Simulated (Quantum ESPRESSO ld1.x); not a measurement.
Problem. Isoelectronic series with 61 electrons, each ion in its NIST ground configuration. Method: Dirac Kohn-Sham, PBE, spin-unpolarised, spherical densities, point nucleus; open shells are shared between the two j in proportion to 2j + 1; computed with ld1.x of Quantum ESPRESSO 7.5. Total energies (hartree) and mean radii <r> (bohr) (* marks an orbital that is empty in some or all of the ions):

| ion | configuration | E (hartree) | 4f7/2 | 4f5/2 | 6s1/2* | 5p3/2* |
|---|---|---|---|---|---|---|
| Pm | [Xe] 4f5 6s2 | -10027.13 | 1.080 | 1.057 | 4.378 | 1.725 |
| Tm8+ | [Kr] 4d10 4f11 5s2 5p2 | -13563.38 | 0.6804 | 0.6729 | 2.184 | 1.276 |
| Ir16+ | [Kr] 4d10 4f13 5s2 | -17768.45 | 0.5002 | 0.4948 | 1.535 | 0.9718 |
| At24+ | [Kr] 4d10 4f14 5s1 | -22691.06 | 0.4008 | 0.3960 | 1.193 | 0.7850 |
| Np32+ | [Kr] 4d10 4f14 5s1 | -28405.63 | 0.3349 | 0.3303 | 0.9734 | 0.6573 |

Estimate the row of Md40+ ([Kr] 4d10 4f14 5s1).

Solution. E (hartree) -35025.64; 4f7/2 0.2890; 4f5/2 0.2844; 6s1/2* 0.8189; 5p3/2* 0.5658.

Cost: 6 timed runs behind this took 0.82 to 1.2 s of wall time each (median 0.85 s), on one thread (processor not recorded).
